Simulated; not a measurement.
`C[SiH](N)[GaH2]` + `PS` → `S[PH][GaH2]` + `C[SiH2]N` at 400 K and 1 bar (cleavage of the Ga–Si bond).

Program: an electronic-structure code. Geometries: PBE0-D4/def2-TZVP. ΔE: electronic, gas phase. CCSD(T)/CBS is the MP2 limit (def2-TZVPP, def2-QZVPP) plus CCSD(T) − MP2 in def2-TZVPP, frozen cores. This one scheme is used for every species. For Ga outer-core shells are correlated without core-valence functions, which leaves a few kJ/mol of doubt a bond. Scalar relativity is left out up to krypton. Each species was taken in one conformer, which may not be the lowest. Close contacts that the SMILES don't draw, and that count in the energies: Ga···S 2.53 Å in `S[PH][GaH2]`.

```tsv
species	CCSD(T)/CBS energy (Eh)	H − E (kJ/mol)	S (J/(mol·K))
`C[SiH](N)[GaH2]`	-2310.60928	261.8	416.5
`PS`	-740.51379	89.7	283.7
`S[PH][GaH2]`	-2665.06354	115.4	348.5
`C[SiH2]N`	-386.08232	236.0	334.0
```

H − E and S are ideal-gas, rigid-rotor, harmonic terms from PBE0-D4/def2-TZVP, for one conformer and one mirror image of each species. 1 Eh = 2625.50 kJ/mol, R = 8.31446 J/(mol·K).

Q: By hand: ΔE, ΔH, ΔS and ΔG.

A: ΔE = (-2665.06354) + (-386.08232) − (-2310.60928) − (-740.51379) = -0.02279 Eh = -59.8 kJ/mol. Δ(H − E) = 115.4 + 236.0 − 261.8 − 89.7 = -0.1, so ΔH = -59.9 kJ/mol. ΔS = 348.5 + 334.0 − 416.5 − 283.7 = -17.7 J/(mol·K). ΔG = -59.9 − 400 × (-17.7)/1000 = -52.8 kJ/mol.

Q: By hand: the equilibrium constant, and the temperature at which ΔG would vanish if ΔH and ΔS stayed fixed.

A: log₁₀ K = −ΔG/(RT ln 10) = 6.9. ΔG = 0 at ΔH/ΔS = 3384 K, far beyond where these terms or the molecules hold.

ΔH outweighs TΔS. A doubt of 5 kJ/mol in ΔE shifts log₁₀ K by 0.7 here. Other conformers and mirror images would add mixing entropy, several J/(mol·K) or more a flexible species. These are equilibria of isolated gas molecules and say nothing of rates. Largest T1 diagnostic: 0.014 (customary marks: 0.02 for closed shells, 0.045 for open ones).

Wall times of runs on species here (5 to 12 atoms): PBE0-D4/def2-TZVPP single point (4 runs), 1.1 to 4.2 s each; PBE0-D4/def2-TZVP relaxation (4 runs), 6 to 64 s each; CCSD(T)/def2-TZVPP single point (4 runs), 4.2 s to 3.9 min each; PBE0-D4/def2-TZVP vibrational analysis (4 runs), 20 s to 2.8 min each. They ran on 2 to 4 threads of AMD EPYC 9R45 or Arm Neoverse V1 (where recorded). Some hosts were shared, so the times are rough. The program was a development build.
